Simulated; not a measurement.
Polarisabilities and homonuclear dispersion coefficients (atomic units). Calculated with a radial shooting solver on a logarithmic mesh with Libxc functionals: scalar-relativistic Kohn-Sham, LDA (Slater exchange, VWN5 correlation), spin-polarised, spherical densities, finite nucleus; open shells are filled with parallel spins first (spin-orbit coupling, left out, can overturn this in heavy ions); Fermi nuclear charge, rms radius of each element as measured or else 0.836 A^(1/3) + 0.57 fm. Response by self-consistent Sternheimer equations with the Hartree and adiabatic LDA kernel, the relativistic mass of each level held fixed and spin-orbit coupling left out. For heavy and open-shell atoms this level of theory can miss by tens of per cent. "Uncoupled" leaves out the induced potential. Quadrupole and octupole values are given only where no p, d or f shell is open.

species      configuration  alpha1 (bohr^3)  alpha1, uncoupled  alpha2 (bohr^5)  alpha3 (bohr^7)     C6     C8
Ni2+              [Ar] 3d8            3.519              4.438                -                -  9.932      -
Lr+          [Rn] 5f14 7s2            45.86              79.45            640.2             6277  466.7  26770
Rb+                   [Kr]            9.458              14.83            38.40            334.8  57.56   1277
B+                [He] 2s2            10.77              20.25            29.88            184.7  29.13  548.7
Cs3+     [Kr] 4d10 5s2 5p4            8.830              14.92                -                -  54.34      -
Nd+           [Xe] 4f4 6s1            83.85              149.2                -                -  770.0      -

Run times: 6 timed runs behind this took 0.28 to 4.1 s of wall time each (median 2 s), on one thread (processor not recorded).
